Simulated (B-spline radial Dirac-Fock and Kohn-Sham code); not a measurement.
## The Pu atom: differential elastic cross section for electrons at 217 eV

Level of theory: relativistic (Dirac) partial waves in the static field of the Dirac-Fock atom with Furness-McCarthy exchange, without polarisation or absorption potentials; a radial finite-basis atomic code. Below a few hundred eV the neglected polarisation potential matters, most of all at small angles.

Input of the calculation (task.json; shells as n, l, electrons):

```json
{"items": [{
  "Z": 94,
  "q": 0,
  "cfg": [[1, 0, 2], [2, 0, 2], [2, 1, 6], [3, 0, 2], [3, 1, 6], [3, 2, 10], [4, 0, 2], [4, 1, 6], [4, 2, 10], [4, 3, 14], [5, 0, 2], [5, 1, 6], [5, 2, 10], [5, 3, 6], [6, 0, 2], [6, 1, 6], [7, 0, 2]],
  "A": 244,
  "rrms": 5.8948,
  "do": "elastic",
  "energies": [[217.0, 0]],
  "theta": [5, 10, 15, 20, 25, 30, 35, 40, 45, 50, 55, 60, 65, 70, 75, 80, 85, 90, 95, 100, 105, 110, 115, 120, 125, 130, 135, 140, 145, 150, 155, 160, 165, 170, 175]
}]}
```

Run with: `python xray2_run.py task.json out`

```csv
θ (°),dσ/dΩ (a₀²/sr),Sherman function
5,98.6,-0.004
10,27.0,-0.016
15,7.75,-0.031
20,6.15,0.004
25,6.16,0.042
30,5.00,0.078
35,3.09,0.126
40,1.37,0.205
45,0.439,0.256
50,0.357,-0.180
55,0.768,-0.262
60,1.22,-0.224
65,1.42,-0.194
70,1.31,-0.168
75,1.03,-0.129
80,0.732,-0.051
85,0.538,0.080
90,0.445,0.213
95,0.388,0.290
100,0.305,0.326
105,0.193,0.335
110,0.103,0.175
115,0.107,-0.271
120,0.235,-0.290
125,0.442,-0.210
130,0.628,-0.161
135,0.686,-0.136
140,0.571,-0.128
145,0.333,-0.138
150,0.103,-0.169
155,0.0329,0.222
160,0.217,0.111
165,0.637,0.048
170,1.16,0.024
175,1.58,0.010
```

The total elastic cross section is 20.7 a₀², the first transport cross section 6.73 a₀² and the second, weighted with (3/2) sin²θ, 9.13 a₀². The mean deflection is ⟨1 − cos θ⟩ = 0.325, and 11 % of the collisions scatter beyond 90°.

On this grid of angles the cross section has minima near 20°, 50°, 110°, 155°, from interference among the few low partial waves with large phase shifts.
